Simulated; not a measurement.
Task: Successive ionisation energies (eV) of one element, from differences of total energies of ions in their ground configurations, starting at charge 44: 2402.5, 2471.3, 2540.7, 2610.6, 2681.1, 2752.1, 2823.7, 2895.8, 2968.4, 3041.5, 3315.6, 3386.2, 3457.0, 3528.0, 3599.1, 3670.1, 3850.6, 3917.8, 6999.3, 7164.5, 7331.0, 7499.0. Calculated with a radial shooting solver on a logarithmic mesh with Libxc functionals: non-relativistic Kohn-Sham, LDA (Slater exchange, Perdew-Wang correlation), spin-unpolarised, spherical densities, point nucleus; relativity is left out, which matters for an element this heavy. Which element is it?

Result: Thorium (Z = 90). The first species listed is Th44+ in [Kr] 4d10, the last Th65+ in [Ar] 3d7.

Timing: 23 timed runs behind this needed 0.05 to 0.09 s of wall time each (median 0.08 s), on one thread (processor not recorded).
